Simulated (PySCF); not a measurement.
## A survey of ¹⁹F NMR shifts

One computed conformer, relativity neglected, rapidly exchanging positions averaged, gas phase. GFN2-xTB structure; NMR shieldings at PBE0/pcSseg-1/GIAO; PySCF 2.14.0 with density-fitted response routines.

Shieldings were converted by a linear fit to measured shifts: ¹⁹F: δ = 146.13 − 0.903σ +14.6 on sp3 carbon (rms 6.0 ppm, 223 shifts, 7.0 ppm with the 5 outliers that the fit left out vs CFCl3, solution or neat liquid). A few per cent of atoms miss by over 2 rms, more outside the fitted compound classes.

Question: Give the ¹⁹F shifts of `FC(F)[C@@H]1CCC(=S)[C@@H]1Cl`, `CC(C)(N)C(F)=C(F)F`, `CN1CCC(C(F)F)=C1F`.

Answer: 
| compound | environment | δ (ppm) |
| --- | --- | --- |
| [F:1][CH:2]([F:3])[C@@H:4]1[CH2:5][CH2:6][C:7](=[S:8])[C@@H:9]1[Cl:10] | F1: fluorine of a CF2 group | -118.4 |
| [F:1][CH:2]([F:3])[C@@H:4]1[CH2:5][CH2:6][C:7](=[S:8])[C@@H:9]1[Cl:10] | F3: fluorine of a CF2 group | -127.6 |
| [CH3:1][C:2]([CH3:3])([NH2:4])[C:5]([F:6])=[C:7]([F:8])[F:9] | F9: vinylic fluorine | -104.7 |
| [CH3:1][C:2]([CH3:3])([NH2:4])[C:5]([F:6])=[C:7]([F:8])[F:9] | F8: vinylic fluorine | -117.9 |
| [CH3:1][C:2]([CH3:3])([NH2:4])[C:5]([F:6])=[C:7]([F:8])[F:9] | F6: vinylic fluorine | -192.5 |
| [CH3:1][N:2]1[CH2:3][CH2:4][C:5]([CH:6]([F:7])[F:8])=[C:9]1[F:10] | F7/8: fluorine of a CF2 group (×2) | -113.7 |
| [CH3:1][N:2]1[CH2:3][CH2:4][C:5]([CH:6]([F:7])[F:8])=[C:9]1[F:10] | F10: vinylic fluorine | -130.4 |

Question: Match the shifts -58.4, -66.6, -124.5 ppm to `C=C(C)[C@@H]1C=C(F)[S@](=O)C1`, `CCC[C@@H]1N=C1C(F)(F)F`, `CCC(=S)OC(F)(F)F`.

Answer: -58.4: CCC(=S)OC(F)(F)F (fluorine of an OCF3 group); -66.6: CCC[C@@H]1N=C1C(F)(F)F (fluorine of a CF3 group); -124.5: C=C(C)[C@@H]1C=C(F)[S@](=O)C1 (vinylic fluorine).

Time and hardware: 6 timed runs behind this (PBE0/pcSseg-1 NMR shielding; inputs of 14 to 19 atoms) took 26 to 78 s of wall time each (median 38 s), on one thread of various Arm Neoverse and Intel Xeon processors (where recorded). Some hosts were shared with other jobs.
